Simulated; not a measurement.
Cu(nacnacMe)(PH3) (C₇H₁₆CuN₂P). Charge 0, multiplicity 3. Geometry r2SCAN-D4/def2-SVP, that of the neutral singlet; atoms count from 1.

```xyz
27

Cu    0.907   -0.970    0.458
N    -0.942   -1.190   -0.018
C    -1.613   -2.473    0.054
C    -1.634   -0.128   -0.433
C    -3.088   -0.295   -0.815
C    -1.100    1.177   -0.546
C     0.199    1.663   -0.264
C     0.429    3.141   -0.492
N     1.203    0.909    0.185
C     2.486    1.536    0.437
H    -2.489   -2.467    0.732
H    -0.911   -3.229    0.434
H    -1.976   -2.826   -0.931
H    -3.206   -1.034   -1.626
H    -3.682   -0.670    0.036
H    -3.527    0.653   -1.147
H    -1.803    1.931   -0.905
H    -0.472    3.631   -0.880
H     1.251    3.311   -1.207
H     0.720    3.648    0.444
H     2.428    2.364    1.170
H     2.948    1.953   -0.479
H     3.182    0.788    0.843
P     2.296   -2.460    1.094
H     1.908   -3.691    1.712
H     3.350   -2.201    2.027
H     3.138   -3.071    0.117
```

Single mean-field runs in def2-TZVP are fitted with def2-universal-jkfit. At PBE0-D4/def2-TZVP a singlet of charge 0 lies 2.76 eV below the triplet at the same geometry.

Estimate the Mulliken populations from the PBE0/def2-TZVP orbitals of the program.


```tsv
atom	charge (e)	spin (α − β)	d electrons
Cu1	-0.08	-0.01	9.78
N2	-0.15	0.48	–
C3	-0.33	-0.04	–
C4	0.13	0.27	–
C5	-0.39	-0.03	–
C6	-0.20	0.47	–
C7	0.13	0.27	–
C8	-0.39	-0.03	–
N9	-0.15	0.48	–
C10	-0.33	-0.04	–
H11	0.12	0.03	–
H12	0.12	0.00	–
H13	0.12	0.03	–
H14	0.11	0.02	–
H15	0.12	0.02	–
H16	0.12	0.00	–
H17	0.11	-0.03	–
H18	0.12	0.00	–
H19	0.11	0.02	–
H20	0.12	0.02	–
H21	0.12	0.03	–
H22	0.12	0.03	–
H23	0.12	0.00	–
P24	-0.08	0.00	–
H25	0.10	0.00	–
H26	0.10	0.00	–
H27	0.10	0.00	–
```
Mulliken values and Mayer orders depend strongly on the basis.

Where does the spin sit?

Summed by element: Cu -0.01, N 0.96, C 0.87, H 0.18, P 0.00, of 2 unpaired in all. Largest on single atoms: N9 0.48, N2 0.48, C6 0.47.

And the Mayer bond orders between bonded heavy atoms (over 0.3)?

Cu1–N2 0.68 (1.92 Å); Cu1–N9 0.69 (1.92 Å); Cu1–P24 0.90 (2.13 Å); N2–C3 1.01 (1.45 Å); N2–C4 1.31 (1.33 Å); C4–C5 0.97 (1.51 Å); C4–C6 1.32 (1.41 Å); C6–C7 1.32 (1.41 Å); C7–C8 0.97 (1.51 Å); C7–N9 1.31 (1.33 Å); N9–C10 1.01 (1.45 Å).
